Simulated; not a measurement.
Results of a calculation; reference values are marked as such.
Ba V, configuration [Kr] 4d10 5s2 5p3 4f1 (not the ground configuration). Level of theory: scalar-relativistic Kohn-Sham, LDA (Slater exchange, Perdew-Wang correlation), spin-polarised, spherical densities, point nucleus; open shells are filled with parallel spins first (spin-orbit coupling, left out, can overturn this in heavy ions) (a radial shooting solver on a logarithmic mesh with Libxc functionals).

Normalised radial functions P(r) = r R(r), r in bohr:

```
   r/bohr * 5p up, o 5p down, + 5d up (the largest magnitude, 0.867, reaches the edge; | marks zero, & curves that meet)
 0.004319                             &
 0.005761                             &
 0.007623                             +&
  0.01017                             +&
  0.01356                             + &
  0.01809                             + &
  0.02393                             +   &
  0.03192                             |+   &
  0.04257                             |+    &
  0.05678                             | +   &
  0.07573                             |  + &
   0.1002                             | &  +
   0.1336                         &   |      +
   0.1782                    *o       |      +
   0.2377                    &        |    +
   0.3145                           & +
   0.4195                      +      |        &
   0.5595                 +           |             &
   0.7463                    +        |      &
   0.9954                    &        +
    1.317     &                       |            +
    1.757  &                          |                     +
    2.343          &                  |                      +
    3.125                     &       |              +
    4.135                           & |      +
    5.514                             & +
    7.355                             &
```

5p up: eigenvalue -54.191 eV, 3 radial nodes at r = 0.112, 0.334, 0.858 bohr, <r> = 1.79 bohr, 90 % of the charge inside 2.57 bohr. 5p down (empty): eigenvalue -51.112 eV, 3 radial nodes at r = 0.112, 0.333, 0.856 bohr, <r> = 1.81 bohr, 90 % of the charge inside 2.60 bohr. 5d up (empty): eigenvalue -33.011 eV, 2 radial nodes at r = 0.314, 0.988 bohr, <r> = 2.31 bohr, 90 % of the charge inside 3.34 bohr.

The calculation behind this took 0.3 s on one thread (processor not recorded).
